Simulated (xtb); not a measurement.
xtb input (GFN2-xTB):

```bash
xtb mol.xyz --gfn 2 --ohess tight --chrg 1 --uhf 1
```
mol.xyz:
```
6

C     -0.96206077    -0.04212695    -0.02251185
Si     0.80877578     0.01344111    -0.00386057
H     -1.60756052     0.81751264    -0.07273519
H     -1.51217267    -0.96321427    -0.01120254
H      1.69842806    -1.09251937     0.08714561
H      1.58866732     1.23689724     0.00189420
```

End of the output:

```
   temp. (K)  partition function   enthalpy   heat capacity  entropy
                                   cal/mol     cal/K/mol   cal/K/mol   J/K/mol
 298.15  VIB   1.41                  554.107      5.668      2.538
         ROT  0.345E+04              888.752      2.981     19.170
         INT  0.486E+04             1442.859      8.649     21.708
         TR   0.284E+27             1481.254      4.968     37.263
         TOT                        2924.1130    13.6174    58.9709   246.7342

       T/K    H(0)-H(T)+PV         H(T)/Eh          T*S/Eh         G(T)/Eh
   ------------------------------------------------------------------------
    298.15    0.465987E-02    0.412388E-01    0.280190E-01    0.132198E-01
   ------------------------------------------------------------------------

         :::::::::::::::::::::::::::::::::::::::::::::::::::::
         ::                  THERMODYNAMIC                  ::
         :::::::::::::::::::::::::::::::::::::::::::::::::::::
         :: total free energy          -5.360832710381 Eh   ::
         ::.................................................::
         :: total energy               -5.374052545427 Eh   ::
         :: zero point energy           0.036578941460 Eh   ::
         :: G(RRHO) w/o ZPVE           -0.023359106415 Eh   ::
         :: G(RRHO) contrib.            0.013219835046 Eh   ::
         :::::::::::::::::::::::::::::::::::::::::::::::::::::
imag cut-off (cm-1) :    5.00
 found            1  significant imaginary frequency
 writing imag mode distorted coords to xtbhess.xyz
 for further optimization.

optimized geometry written to: xtbopt.xyz

           -------------------------------------------------
          | TOTAL ENERGY               -5.374052545427 Eh   |
          | TOTAL ENTHALPY             -5.332813733258 Eh   |
          | TOTAL FREE ENERGY          -5.360832710381 Eh   |
          | GRADIENT NORM               0.000228554745 Eh/α |
          | HOMO-LUMO GAP               3.243369539365 eV   |
           -------------------------------------------------

------------------------------------------------------------------------
------------------------------------------------------------------------
 total:
 SCF:
 ANC optimizer:
 analytical hessian:
Note: The following floating-point exceptions are signalling: IEEE_DENORMAL
normal termination of xtb
```
